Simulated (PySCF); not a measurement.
Work out the structure from these simulated measurements.

Formula: CH9ClGe3.

* 1H NMR: chemical shifts (computed TMS as zero) by class: 4.29 (1 H), 3.75 (6 H), 3.21 (2 H) ppm [GIAO PBE0/pcSseg-1]
* 13C NMR: chemical shifts (computed TMS as zero) by class: 36.0 (1 C) ppm [GIAO PBE0/pcSseg-1]
* Dipole: 1.60 D [CAM-B3LYP/def2-SVPD]
* XPS: Cl2p3/2 205.9, C1s 291.7, Cl1s 2828.5 eV [ΔSCF SCAN, pcX-2 on the ionised atom, pcseg-1 elsewhere, spin-free X2C, 2p3/2 from a spin–orbit splitting computed afterwards within the 2p shell]
* Triplet: lowest triplet excitation (Tamm–Dancoff): 5.79 eV [TDA CAM-B3LYP/def2-SVPD]
* Rotational structure: rotational constants A, B, C: 1.037, 0.670, 0.499 GHz [PBE0-D3(BJ)/def2-SVP]

Electronic properties: PySCF, gas phase, density fitting. Levels stand in brackets. The structure is a single PBE0-D3(BJ)/def2-SVP conformer in the gas phase; no vibrational or solvent corrections. The calculation (core ionisation apart) is non-relativistic and has no spin–orbit coupling, an omission that weighs most on germanium. Each NMR value is the plain mean over a class of atoms that symmetry, rotation or inversion makes alike.

Problem. Give a SMILES that accounts for the data.

Solution. Numbering: `[Cl:1][CH2:2][GeH:3]([GeH3:4])[GeH3:5]`. The one carbon: sp3 C–Cl carbon [C2] (36.0 ppm). Hydrogen classes from least to most shielded: 1 H on a germanium bonded to C, 2 Ge and H, Ge3 (4.29 ppm), 6 H on 2 like atoms (germanium bonded to Ge and 3 H), Ge4/Ge5 (3.75 ppm), 2 H on an sp3 C–Cl carbon, C2 (3.21 ppm). The core levels belong to: Cl2p3/2 205.9 eV, alkyl chlorine [Cl1]; C1s 291.7 eV, sp3 C–Cl carbon [C2]; Cl1s 2828.5 eV, alkyl chlorine [Cl1]. No core level of Ge was computed. The optimised geometry has point group Cs and is an asymmetric top. Structure: `Cl[CH2][GeH]([GeH3])[GeH3]`. The assignments are read from this structure; whether some other isomer fits the data as well wasn't checked. NMR values of atoms bound to Ge lack the spin–orbit term that these neighbours bring.

Shape of the structure used: `[Cl:1][CH2:2][GeH:3]([GeH3:4])[GeH3:5]`: Cl1–C2–Ge3–Ge4 -60°.

Cost: 4 timed runs behind this (inputs of 14 atoms) took 18 s to 2.7 min of wall time each, on one thread (processor not recorded). Of these: PBE0/pcSseg-1 NMR shielding, 20 s; TDDFT CAM-B3LYP/def2-SVPD, 2.4 min; PBE0-D3(BJ)/def2-SVP geometry optimisation, 2.7 min. The times give a sense of scale, and aren't a controlled comparison.
